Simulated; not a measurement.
Reactions of C2H7BSe (`B[Se]CC`).

Computed with an electronic-structure code on PBE0-D4/def2-TZVP structures; ΔE is electronic, products minus reactants. CCSD(T)/CBS adds triple-zeta CCSD(T) − MP2 to the extrapolated MP2 energy (def2 sets, frozen cores). This one scheme is used for every species. Functionals use def2-TZVPP. For Se outer-core shells are correlated without core-valence functions, which leaves a few kJ/mol of doubt a bond. Scalar relativity is left out up to krypton. Each species was taken in one conformer, which may not be the lowest. Close contacts that the SMILES don't draw, and that count in the energies: S···B 2.17 Å in `BC=S`.

```json
{"reaction": "`B[Se]CC` + `N[SiH3]` → `CCN[SiH3]` + `B[SeH]`", "CCSD(T)/CBS(def2) (eV)": "0.38"}
{"reaction": "`B[Se]CC` + SiH₄ → `CC[Se][SiH3]` + BH₃", "CCSD(T)/CBS(def2) (eV)": "0.51"}
{"reaction": "`B[Se]CC` + `BN[SiH2]C` → `B[Se][SiH2]C` + `BNCC`", "CCSD(T)/CBS(def2) (eV)": "?"}
{"reaction": "`B[Se]CC` + `CC=S` → `CC[Se]C` + `BC=S`", "CCSD(T)/CBS(def2) (eV)": "1.03"}
{"reaction": "`B[Se]CC` + H₂ → `CC[SeH]` + BH₃", "CCSD(T)/CBS(def2) (eV)": "?"}
{"reaction": "`B[Se]CC` + `C[SiH2]C1CC1` → `CC[Se][SiH2]C` + `BC1CC1`", "CCSD(T)/CBS(def2) (eV)": "0.11"}
{"reaction": "`B[Se]CC` → `CB(C)[SeH]`", "CCSD(T)/CBS(def2) (eV)": "-0.92"}
{"reaction": "`B[Se]CC` + `CC(O)[SiH3]` → `BOC(C)[SiH3]` + `CC[SeH]`", "CCSD(T)/CBS(def2) (eV)": "-0.50"}
{"reaction": "`B[Se]CC` + `C[SiH3]` → `CC[Se][SiH2]C` + BH₃", "CCSD(T)/CBS(def2) (eV)": "0.44"}
{"reaction": "`B[Se]CC` + `CS[SiH2][SiH3]` → `B[Se][SiH2][SiH3]` + `CCSC`", "CCSD(T)/CBS(def2) (eV)": "?"}
```

(1) Fill in the missing values. (Best estimate.)

Largest T1 diagnostic: 0.021, for `BC=S`.

Results:

(1) The calculation gave: `B[Se]CC` + `BN[SiH2]C` → `B[Se][SiH2]C` + `BNCC`: +0.09 eV; `B[Se]CC` + H₂ → `CC[SeH]` + BH₃: +0.93 eV; `B[Se]CC` + `CS[SiH2][SiH3]` → `B[Se][SiH2][SiH3]` + `CCSC`: +0.02 eV.

Wall-clock times of runs on species here (2 to 15 atoms): PBE0-D4/def2-TZVPP single point (25 runs), 0.05 to 10 s each on 2 to 4 threads, plus one NVIDIA H100 GPU for one of the runs; PBE0-D4/def2-TZVP vibrational analysis (19 runs), 0.15 s to 5 min each on 2 to 4 threads. They ran on various AMD EPYC, Arm Neoverse and Intel Xeon processors (where recorded). Some hosts and some GPUs were shared, and the program was a development build.
